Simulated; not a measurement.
Results of a calculation; reference values are marked as such.
Ionisation ladder of thulium, from Tm66+ to Tm68+. Each ion is in the ground configuration listed by NIST, and IE = E(next ion) - E(this ion), with E = 0 for the bare nucleus. Code: a radial shooting solver on a logarithmic mesh with Libxc functionals. Model: scalar-relativistic Kohn-Sham, PBEsol, spin-polarised, spherical densities, finite nucleus; open shells are filled with parallel spins first (spin-orbit coupling, left out, can overturn this in heavy ions); Fermi nuclear charge, rms radius 5.2256 fm.

species  configuration  E (hartree)  IE, Delta-SCF (eV)  -e(HOMO) (eV)   HOMO  IE, NIST (eV)    kind  error (eV)
Tm66+         [He] 2s1   -5675.7413             16842.2        16725.8  2s up        16814.3  theory       +27.8
Tm67+             [He]   -5056.8028               68152          67682     1s        67965.3  theory      +186.7
Tm68+              1s1   -2552.2640               69451          68976  1s up        69387.5  theory       +63.2

Reference values: NIST Atomic Spectra Database (exp. = measured, semi-emp. = semi-empirical, theory = theoretical value adopted there). The ionisation energy per charge of the ion left behind rises most, in proportion, at Tm67+ ([He]), from 251.38 to 1002.2 eV.

Timing: 3 timed runs behind this needed 0.03 to 0.05 s of wall time each, on one thread (processor not recorded).
